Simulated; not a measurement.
The gradient vanishes at this geometry of SnBr3.

```xyz
4

Sn    -0.2951     0.3104     0.4897
Br    -1.6588    -1.6415    -0.2471
Br     0.0088     1.8445    -1.4511
Br     1.9450    -0.5134     1.2086
```
Charge 0, spin multiplicity 2.

Question: A frequency calculation with PBE0/def2-TZVP with def2 ECPs, unrestricted as run follows. What does it show?

Answer: Minimum. Modes (cm⁻¹): 62, 62, 82, 220, 256, 256. At this point <S²> = 0.75. Spin–orbit coupling is left out, which matters for heavy atoms.
